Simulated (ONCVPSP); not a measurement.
PW91 ONCV dataset for terbium, scalar-relativistic all-electron reference.

Tb (Z = 65), optimised norm-conserving Vanderbilt (ONCV), made with ONCVPSP 4.0.1 (PW91, scalar-relativistic). Core [Kr] 4d10 4f8, reference 5s2 5p6 5d1 (charge +2). Waves: 5s: rc 1.75 bohr, ncon 4, nbas 9, qcut 7.8 1/bohr, 2 projectors, debl 2.7 Ha; 5p: rc 1.75 bohr, ncon 3, nbas 8, qcut 5 1/bohr, 1 projector; 5d: rc 2.80 bohr, ncon 4, nbas 8, qcut 5.6 1/bohr, 1 projector. Local part: polynomial inside 1.45 bohr (lpopt 5, dvloc0 2 Ha). Core correction: Teter function, parameters optimised by the program.

(1) Does this generation succeed?

## Answers

(1) No. ONCVPSP 4.0.1 stopped with "ERROR pspot: first pseudo wave function has node, program will stop": the optimised pseudo-wave of the first projector has a node, so the radial equation cannot be inverted for a potential. It happened in the s channel.

The ONCVPSP run behind this lasted 0.31 s of wall time on one thread (processor not recorded).
